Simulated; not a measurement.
Ideal-gas functions of GaH₅SSi (`[SiH3][GaH][SH]`) at 400 K and 1 bar, from a frequency run at PBE0-D4/def2-TZVP.

Molar mass 134.92 g/mol, point group Cs (symmetry number 1), electronic degeneracy 1, moments of inertia 59.691, 260.22, 314.062 u Å². Harmonic wavenumbers (cm⁻¹, unscaled): 41, 92, 271, 325, 410, 434, 461, 503, 577, 728, 862, 934, 938, 1981, 2206, 2217, 2220, 2716.

Use S(trans) = R[1.5 ln M + 2.5 ln T − 1.1517]; rotational temperatures θ = 24.2544 K / I; S(rot) = R[ln(√π/σ · √(T³/θAθBθC)) + 1.5]; for each mode x = 1.438777 ν̃/T, S = R[x/(eˣ − 1) − ln(1 − e⁻ˣ)] and H = RT x/(eˣ − 1); 1 cm⁻¹ = 0.0119627 kJ/mol; R = 8.31446 J/(mol·K).

**Question.** By hand: the entropy, in J/(mol·K).

**Answer.** Translation 176.1. Rotation: θ = 0.4063, 0.0932, 0.0772 K, giving 116.2. Vibration, mode by mode: 24.24, 17.55, 8.85, 7.47, 5.80, 5.41, 5.00, 4.43, 3.59, 2.34, 1.60, 1.30, 1.28, 0.05, 0.03, 0.03, 0.03, 0.01, in all 89.0. Electronic 0.0. Sum 381.3 J/(mol·K).

**Question.** By hand: H − E and G − E in kJ/mol, counted from the electronic energy.

**Answer.** Zero-point energy ½ × 17916 × 0.0119627 = 107.2; thermal vibration 17.9; translation, rotation and pV give 4 RT = 13.3. H − E = 138.4 kJ/mol, and G − E = 138.4 − 400 × 381.3/1000 = -14.1 kJ/mol.

Vibration gives 23 % of the entropy, 41.8 J/(mol·K) of it from the modes under 150 cm⁻¹: soft modes count most, and the harmonic formula is weakest for them. The sum counts one conformer and one mirror image; others add a mixing term.

Wall-clock times of runs on this molecule (8 atoms): PBE0-D4/def2-TZVP relaxation, 70 s; PBE0-D4/def2-TZVP vibrational analysis, 2.4 min. They ran on 2 threads of Intel Xeon Platinum 8259CL. The hosts were shared, so the times are rough. The program was a development build.
